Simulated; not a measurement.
Tc2+, 41 electrons, occupied as [Ar] 3d10 4s2 4p5 4d6 (not the ground configuration).

Calculated with a radial shooting solver on a logarithmic mesh with Libxc functionals: Dirac Kohn-Sham, BLYP, spin-unpolarised, spherical densities, finite nucleus; open shells are shared between the two j in proportion to 2j + 1; Fermi nuclear charge, rms radius 4.4112 fm.

Energy parts (eV):
total: -116586.067
kinetic: 121105.494
electron-nucleus: -280956.880
Hartree: 46761.308
exchange-correlation: -3495.989

Orbitals (lengths in bohr, moments of r in powers of bohr):
orbital	occ.	eigenvalue (eV)	<r^4>
1s1/2	2	-20881.82	6.518e-06
2s1/2	2	-2994.941	0.001195
2p1/2	2	-2763.716	0.0007904
2p3/2	4	-2645.363	0.0008899
3s1/2	2	-537.1394	0.06038
3p1/2	2	-448.2389	0.06188
3p3/2	4	-428.4463	0.06824
3d3/2	4	-271.0023	0.06880
3d5/2	6	-267.1968	0.07100
4s1/2	2	-91.2494	2.371
4p1/2	1.66667	-65.0896	3.518
4p3/2	3.33333	-62.0683	3.900
4d3/2	2.4	-23.6466	16.73
4d5/2	3.6	-23.3230	17.39
5s1/2	0	-18.8935	116.8
5p1/2	0	-13.7175	230.6
5p3/2	0	-13.3906	249.3

The highest occupied level is 4d5/2 at -23.323 eV. The electron density at the nucleus is 1.002e+05 e/bohr^3. Summed over all electrons, <r^2> = 32.09 bohr^2, which gives a Langevin (diamagnetic) susceptibility term of -25.4 x 10^-6 cm^3/mol. The density falls to 0.001 e/bohr^3 at r = 3.58 bohr.

Run time: the run behind this took 0.13 s (wall time) on one thread (processor not recorded).
